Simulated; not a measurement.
Q: Coulomb parameter of the 4d shell of the ruthenium ion Ru2+ in the model configuration [Kr] 4d4.5 5s1.5, as a second difference U = [E(n + 0.5) + E(n - 0.5) - 2 E(n)] / (0.5)^2 with all orbitals relaxed. "Bare": the charge of the atom changes with n. "Screened": the 5s shell takes up the change at fixed total charge, which measures U(4d,4d) + U(5s,5s) - 2 U(4d,5s). All-electron calculation, Dirac Kohn-Sham, PBEsol, spin-unpolarised, spherical densities, point nucleus; open shells are shared between the two j in proportion to 2j + 1. Program: a radial shooting solver on a logarithmic mesh with Libxc functionals. Estimate both.

A: U(bare) = 13.125 eV, U(screened by 5s) = 1.922 eV.

Cost: 5 timed runs behind this took 0.12 to 0.13 s of wall time each (median 0.12 s), on one thread (processor not recorded).
